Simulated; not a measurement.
Ac2+, 87 electrons, occupied as [Xe] 4f14 5d10 6s1 6p6 7s2 (not the ground configuration).

Calculated with a radial shooting solver on a logarithmic mesh with Libxc functionals: scalar-relativistic Kohn-Sham, SOGGA, spin-polarised, spherical densities, point nucleus; open shells are filled with parallel spins first (spin-orbit coupling, left out, can overturn this in heavy ions).

Energy parts (eV):
total: -699185.76
kinetic: 812376.48
electron-nucleus: -1760066.97
Hartree: 260395.49
exchange-correlation: -11890.76

Orbitals (lengths in bohr, moments of r in powers of bohr; <r^-3> diverges for s and p1/2; r(max) is where P^2 peaks; r(90%) holds 90 % of the orbital's charge):
orbital  occ.  eigenvalue (eV)  r(90%)    r(max)  <r^-3>      <r>
1s up       1        -107110.1  0.0264  0.008605       -  0.01432
1s down     1        -107110.1  0.0264  0.008605       -  0.01432
2s up       1        -19790.32  0.0939   0.05077       -  0.06017
2s down     1        -19790.28  0.0939   0.05077       -  0.06017
2p up       3        -16616.04  0.0909   0.04303   41320  0.05563
2p down     3        -16616.01  0.0909   0.04303   41320  0.05563
3s up       1        -4950.369   0.228    0.1435       -   0.1552
3s down     1        -4950.329   0.228    0.1435       -   0.1552
3p up       3        -4061.900   0.238    0.1455    9893   0.1588
3p down     3        -4061.860   0.238    0.1455    9893   0.1588
3d up       5        -3253.426   0.223    0.1188    1131   0.1442
3d down     5        -3253.388   0.223    0.1188    1131   0.1442
4s up       1        -1245.200   0.483    0.3203       -   0.3377
4s down     1        -1245.139   0.483    0.3203       -   0.3377
4p up       3        -954.7242   0.524    0.3409    2553   0.3626
4p down     3        -954.6567   0.524    0.3409    2553   0.3626
4d up       5        -649.6723   0.559    0.3446   263.8   0.3774
4d down     5        -649.5967   0.559    0.3446   263.8   0.3774
4f up       7        -321.3978   0.590    0.3019   57.69   0.3787
4f down     7        -321.3195   0.590    0.3019   57.70   0.3787
5s up       1        -283.2102    1.01    0.6735       -   0.7136
5s down     1        -283.0679    1.01    0.6736       -   0.7135
5p up       3        -195.4737    1.15    0.7483   573.4   0.8042
5p down     3        -195.2925    1.14    0.7483   574.1   0.8036
5d up       5        -100.3657    1.40    0.8565   46.84   0.9581
5d down     5        -100.0238    1.39    0.8557   47.07   0.9560
6s up       1         -59.6296    2.22     1.449       -    1.568
6s down     0         -58.7626    2.22     1.449       -    1.571
6p up       3         -37.9652    2.70     1.712   99.78    1.887
6p down     3         -37.2575    2.72     1.718   97.84    1.900
7s up       1         -16.2686    4.94     3.268       -    3.513
7s down     1         -16.1876    4.96     3.283       -    3.527

The highest occupied level is 7s down at -16.188 eV. The configuration is held as typed, so some empty levels lie below it. Spin moment in Bohr magnetons: 1. Summed over all electrons, <r^2> = 75.85 bohr^2, which gives a Langevin (diamagnetic) susceptibility term of -60.1 x 10^-6 cm^3/mol.

The run behind this took 0.39 s on one thread (processor not recorded).
